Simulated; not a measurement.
The numbers below are computed, except where a source is named.
Cf34+, configuration [Kr] 4d10 4f14 5s2 6s2 (not the ground configuration).

Code: a radial shooting solver on a logarithmic mesh with Libxc functionals. Model: scalar-relativistic Kohn-Sham, BLYP, spin-polarised, spherical densities, finite nucleus; Fermi nuclear charge, rms radius 5.84 fm (estimated from 0.836 A^(1/3) + 0.57 fm).

Energy parts (eV):
part                       energy
total                  -880235.83
kinetic                1067116.52
electron-nucleus      -2184831.09
Hartree                 250726.46
exchange-correlation    -13247.72

Orbitals (lengths in bohr, moments of r in powers of bohr; <r^-3> diverges for s and p1/2):
orbital,occ.,eigenvalue (eV),<r^4>,<r^-3>
1s,2,-136616.1,1.389e-07,-
2s,2,-27075.91,0.00001838,-
2p,6,-22177.27,0.00001790,62520
3s,2,-7766.077,0.0006424,-
3p,6,-6424.054,0.0008040,15610
3d,10,-5373.341,0.0006238,1633
4s,2,-2803.686,0.01213,-
4p,6,-2360.636,0.01702,4357
4d,10,-1956.648,0.02012,426.2
4f,14,-1547.612,0.01884,100.0
5s,2,-1347.852,0.1469,-
6s,2,-800.5630,1.042,-

The highest occupied level is 6s at -800.56 eV. The electron density at the nucleus is 1.152e+07 e/bohr^3 (large components only). Summed over all electrons, <r^2> = 6.313 bohr^2, which gives a Langevin (diamagnetic) susceptibility term of -5 x 10^-6 cm^3/mol.

Timing: the calculation behind this took 0.23 s of wall time on one thread (processor not recorded).
